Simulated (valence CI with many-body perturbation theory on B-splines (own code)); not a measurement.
Ts104+: calculated level list

Method: relativistic CI+MBPT: three valence electrons over a frozen Dirac-Fock core [Ne], a basis of 11 s, 11 p, 10 d, 8 f, 5 g, 2 h functions for each j, with the one-electron correlation potential Σ1, the two-electron term Σ2, the three-electron term Σ3, Breit, model QED; selected CI, second order for the rest, scaled by the run's own slope (own B-spline code, finite nucleus).

No measured spectrum was set against this ion. As an estimate, large intervals hold to a few tenths of a per cent, small ones and those within an open d or f shell to about a per cent. The start configuration was taken from a lighter ion of the sequence.

Levels 46 to 90 of 167, with energies above the lowest level, (3s^2 3p1/2) J=1/2. "Leading %" is the weight of the configuration and term that name the level; weights of strongly mixed levels are sums over their largest components and can fall short. In the jj column 3d3/2^4 stands for four electrons in 3d with j = 3/2.

| No. | Configuration | Term | J | E (eV) | Leading % | g | Leading jj |
| --- | --- | --- | --- | --- | --- | --- | --- |
| 46 | 3p3d² | ⁴G° | 5/2 | 9192 | 49 | 0.725 | 3p1/2 3d3/2^2 (100 %) |
| 47 | 3s3p3d | ⁴D° | 7/2 | 9201 | 52 | 1.265 | 3s 3p3/2 3d5/2 (100 %) |
| 48 | 3s3p3d | ²D° | 3/2 | 9213 | 45 | 1.107 | 3s 3p3/2 3d5/2 (99 %) |
| 49 | 3s3p3d | ²F° | 7/2 | 9239 | 70 | 1.166 | 3s 3p3/2 3d5/2 (100 %) |
| 50 | 3s3p3d | ²P° | 1/2 | 9252 | 81 | 0.752 | 3s 3p3/2 3d5/2 (99 %) |
| 51 | 3s3p3d | ²P° | 3/2 | 9271 | 71 | 1.274 | 3s 3p3/2 3d5/2 (100 %) |
| 52 | 3s3p3d | ²D° | 5/2 | 9275 | 60 | 1.100 | 3s 3p3/2 3d5/2 (99 %) |
| 53 | 3p3d² | ²P° | 1/2 | 9280 | 51 | 0.605 | 3p1/2 3d3/2^2 (100 %) |
| 54 | 3p3d² | ²D° | 3/2 | 9285 | 43 | 0.784 | 3p1/2 3d3/2^2 (100 %) |
| 55 | 3p²3d | ⁴D | 7/2 | 9507 | 49 | 1.276 | 3p1/2 3p3/2 3d5/2 (96 %) |
| 56 | 3p²3d | ²G | 9/2 | 9514 | 58 | 1.142 | 3p1/2 3p3/2 3d5/2 (87 %) |
| 57 | 3p²3d | ²P | 3/2 | 9528 | 51 | 1.293 | 3p1/2 3p3/2 3d5/2 (93 %) |
| 58 | 3p²3d | ²D | 5/2 | 9532 | 48 | 1.084 | 3p1/2 3p3/2 3d5/2 (87 %) |
| 59 | 3p²3d | ²F | 7/2 | 9550 | 43 | 1.133 | 3p1/2 3p3/2 3d5/2 (68 %) |
| 60 | 3p²3d | ⁴P | 5/2 | 9556 | 47 | 1.261 | 3p1/2 3p3/2 3d5/2 (94 %) |
| 61 | 3p²3d | ²P | 1/2 | 9574 | 43 | 1.229 | 3p1/2 3p3/2 3d5/2 (81 %) |
| 62 | 3p²3d | ²D | 3/2 | 9583 | 54 | 0.926 | 3p1/2 3p3/2 3d5/2 (90 %) |
| 63 | 3s3d² | ⁴F | 5/2 | 9592 | 58 | 1.118 | 3s 3d3/2 3d5/2 (98 %) |
| 64 | 3s3d² | ⁴F | 7/2 | 9600 | 55 | 1.106 | 3s 3d3/2 3d5/2 (77 %) |
| 65 | 3s3d² | ⁴P | 3/2 | 9606 | 81 | 1.491 | 3s 3d3/2 3d5/2 (100 %) |
| 66 | 3s3d² | ²G | 9/2 | 9627 | 66 | 1.128 | 3s 3d3/2 3d5/2 (87 %) |
| 67 | 3s3d² | ²F | 5/2 | 9641 | 45 | 1.099 | 3s 3d3/2 3d5/2 (83 %) |
| 68 | 3s3d² | ²G | 7/2 | 9641 | 58 | 0.967 | 3s 3d3/2 3d5/2 (87 %) |
| 69 | 3s3d² | ²P | 3/2 | 9657 | 44 | 1.087 | 3s 3d3/2 3d5/2 (83 %) |
| 70 | 3s3d² | ²P | 1/2 | 9671 | 54 | 1.268 | 3s 3d3/2 3d5/2 (81 %) |
| 71 | 3p3d² | ⁴G° | 7/2 | 9883 | 51 | 0.981 | 3p1/2 3d3/2 3d5/2 (100 %) |
| 72 | 3p3d² | ²D° | 5/2 | 9889 | 24 | 1.026 | 3p1/2 3d3/2 3d5/2 (100 %) |
| 73 | 3p3d² | ⁴D° | 3/2 | 9901 | 41 | 1.118 | 3p1/2 3d3/2 3d5/2 (100 %) |
| 74 | 3p3d² | ²H° | 9/2 | 9907 | 57 | 0.972 | 3p1/2 3d3/2 3d5/2 (100 %) |
| 75 | 3p3d² | ⁴P° | 1/2 | 9908 | 50 | 1.754 | 3p1/2 3d3/2 3d5/2 (100 %) |
| 76 | 3p3d² | ²D° | 5/2 | 9963 | 29 | 1.112 | 3p1/2 3d3/2 3d5/2 (100 %) |
| 77 | 3p3d² | ²F° | 7/2 | 9972 | 51 | 1.067 | 3p1/2 3d3/2 3d5/2 (100 %) |
| 78 | 3p3d² | ²P° | 3/2 | 9984 | 35 | 1.303 | 3p1/2 3d3/2 3d5/2 (100 %) |
| 79 | 3s3d² | ⁴F | 9/2 | 10254 | 77 | 1.245 | 3s 3d5/2^2 (100 %) |
| 80 | 3s3d² | ²D | 5/2 | 10284 | 49 | 1.313 | 3s 3d5/2^2 (100 %) |
| 81 | 3s3d² | ²F | 7/2 | 10300 | 62 | 1.075 | 3s 3d5/2^2 (99 %) |
| 82 | 3s3d² | ²D | 3/2 | 10310 | 45 | 1.029 | 3s 3d5/2^2 (99 %) |
| 83 | 3s3d² | ²S | 1/2 | 10341 | 61 | 1.908 | 3s 3d5/2^2 (98 %) |
| 84 | 3s²4s | ²S | 1/2 | 10387 | 98 | 1.970 | 3s^2 4s (98 %) |
| 85 | 3s²4p | ²P° | 1/2 | 10529 | 98 | 0.644 | 3s^2 4p1/2 (98 %) |
| 86 | 3p3d² | ⁴D° | 7/2 | 10594 | 42 | 1.222 | 3p1/2 3d5/2^2 (100 %) |
| 87 | 3p3d² | ²G° | 9/2 | 10604 | 39 | 1.100 | 3p1/2 3d5/2^2 (100 %) |
| 88 | 3p3d² | ²P° | 3/2 | 10616 | 30 | 1.282 | 3p1/2 3d5/2^2 (100 %) |
| 89 | 3p3d² | ²F° | 5/2 | 10622 | 39 | 1.056 | 3p1/2 3d5/2^2 (100 %) |
| 90 | 3s3p4s | ⁴P° | 1/2 | 10655 | 81 | 2.262 | 3s 3p1/2 4s (97 %) |

The calculation behind this took 92 s of wall time on one thread of Arm Neoverse V1. The host was shared with other jobs, which can slow a run.
